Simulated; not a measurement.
One change: `C[O][Al]([OH])[CH2]Cl` becomes `C[O][Al]([OH])[Br]`.

PBE0-D4/def2-TZVP geometries, multiplicity 1. Each molecule was computed in one conformer, which needn't be the lowest.

Scalar relativity is left out up to krypton.

```csv
property,`C[O][Al]([OH])[CH2]Cl`
HOMO–LUMO gap (ωB97M-V/def2-TZVPP) / eV,11.17
size of the dipole moment (PBE/def2-TZVPP) / D,1.42
HOMO–LUMO gap (B3LYP/def2-TZVPP) / eV,6.76
LUMO energy (PBE0/def2-TZVPP) / eV,-0.44
HOMO–LUMO gap (PBE/def2-TZVPP) / eV,4.99
HOMO energy (PBE/def2-TZVPP) / eV,-6.31
```

Problem. What does the change do to each property? (An estimate is asked.)

Solution. Computed: 
```
                                      property  `C[O][Al]([OH])[Br]`  shift
       HOMO–LUMO gap (ωB97M-V/def2-TZVPP) / eV                 11.69   0.52
size of the dipole moment (PBE/def2-TZVPP) / D                  0.30  -1.12
         HOMO–LUMO gap (B3LYP/def2-TZVPP) / eV                  7.13   0.37
            LUMO energy (PBE0/def2-TZVPP) / eV                 -0.71  -0.27
           HOMO–LUMO gap (PBE/def2-TZVPP) / eV                  5.27   0.28
             HOMO energy (PBE/def2-TZVPP) / eV                 -6.84  -0.53
```

With PBE0 the HOMO falls by 0.67 eV and the LUMO falls by 0.27 eV, so the gap widens by about 0.40 eV. PBE moves the HOMO by -0.53 eV and ωB97M-V by -0.79 eV. Dipoles are sizes alone; their direction can turn.

B3LYP here is the variant with VWN-RPA as its local correlation; programs differ in this.

Spin–orbit coupling is left out; it splits and shifts lone-pair levels of the heavy atoms by tenths of an eV.

Positive LUMOs are unbound, so they and the gaps depend on the basis.

Wall times of runs on species here (9 to 12 atoms): PBE0-D4/def2-TZVPP single point (2 runs), 2.6 to 3.6 s each on 2 to 4 threads, plus one NVIDIA H100 GPU for one of the runs; B97M-V/def2-TZVPP single point, 6.5 s on 4 threads; PBE0-D4/def2-TZVP relaxation (2 runs), 28 to 46 s each on 2 to 4 threads, plus one NVIDIA H100 GPU for one of the runs; PBE0-D4/def2-TZVP vibrational analysis, 1.9 min on 4 threads. They ran on AMD EPYC 7R13 or Intel Xeon at 2.6 GHz. The hosts and some GPUs were shared, and the program was a development build.
